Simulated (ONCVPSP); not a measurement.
# Ac ONCV: all-electron and pseudo phase curves

- Element: Ac (Z = 89)
- Generator: ONCVPSP 4.0.1
- Type: optimised norm-conserving Vanderbilt (ONCV)
- Functional: PBE
- Relativity: scalar-relativistic
- Frozen core: [Xe] 4f14
- Valence charge: 21
- Reference configuration: 5d10 6s2 6p6 6d1 7s1.75 7p0.25
- Partial waves: 6s+7s: rc 2.75 bohr, ncon 4, nbas 8, qcut 4 1/bohr, 2 projectors; 6p+7p: rc 3.60 bohr, ncon 5, nbas 9, qcut 3.4 1/bohr, 2 projectors; 5d+6d: rc 1.55 bohr, ncon 4, nbas 9, qcut 9.7 1/bohr, 2 projectors; f scattering state at 0.21 Ha: rc 3.35 bohr, ncon 4, nbas 9, qcut 3.8 1/bohr, 1 projector
- Local potential: polynomial inside 1.25 bohr (lpopt 5, dvloc0 0 Ha)
- Core correction: Teter function, fcfact 2.5, rcfact 1.7

In the f channel the program set the typed energies aside and used -0.010 Ha.

The phase is arctan(r·R′/R) of the radial function R(r), unwrapped; energies in Ha, scanned from -4 to 5 Ha. A pole is an energy at which the radial function vanishes at the test radius. The pseudo phase is shifted by a multiple of π to meet the all-electron one at the reference energy, and phase errors are pseudo minus all-electron; the curves can meet again beyond the range given. Levels narrower than the energy grid can be missing from the lists of poles. Where the grid stepped over a known ghost or core level, its pole and its step of π were put in at the level’s energy.

Task: For each channel, where are the poles, and over which energies does the pseudopotential scatter like the atom?

Result:

| channel | radius (bohr) | reference energy (Ha) | poles, all-electron | poles, pseudo | unbroken range about the reference energy with phases within 0.05 rad | phase error 1 Ha above the reference energy (rad) |
| --- | --- | --- | --- | --- | --- | --- |
| s | 2.80 | -0.15 | -1.40, 2.05 | -1.40, 1.94, 4.38 | below 2.6 | -0.003 |
| p | 3.66 | -0.05 | -0.71, 1.17, 3.97 | -1.43, -0.71, 1.16, 3.53 | -1.4 to 1.9 | -0.001 |
| d | 1.58 | -0.09 | -2.47 | -2.47 | the whole range | +0.000 |
| f | 3.41 | -0.01 | 0.06, 1.58, 4.17 | 0.07, 3.19 | below 0.2 | +0.588 |

Note: ghosts flagged at negative energy: s at -147.6 eV, p at -38.9 eV; GHOST(+) flagged for f at 11.9 eV. A true bound ghost makes a file unfit for plane-wave use.

Phases in the p channel:

```csv
E (Ha),all-electron,pseudo
-3.98,1.459,4.601
-3.50,1.450,4.592
-3.02,1.438,4.580
-2.54,1.423,4.564
-2.06,1.400,4.542
-1.58,1.361,4.503
-1.10,1.259,1.259
-0.62,-1.721,-1.721
-0.14,-2.182,-2.182
0.34,-4.212,-4.212
0.82,-4.616,-4.617
1.30,-4.741,-4.744
1.78,-4.870,-4.889
2.26,-5.657,-6.473
2.74,-7.613,-7.696
3.22,-7.769,-7.812
3.70,-7.829,-7.877
4.18,-7.873,-7.965
4.66,-7.923,-8.622
```

The ONCVPSP run behind this needed 7.9 s on one thread (processor not recorded).
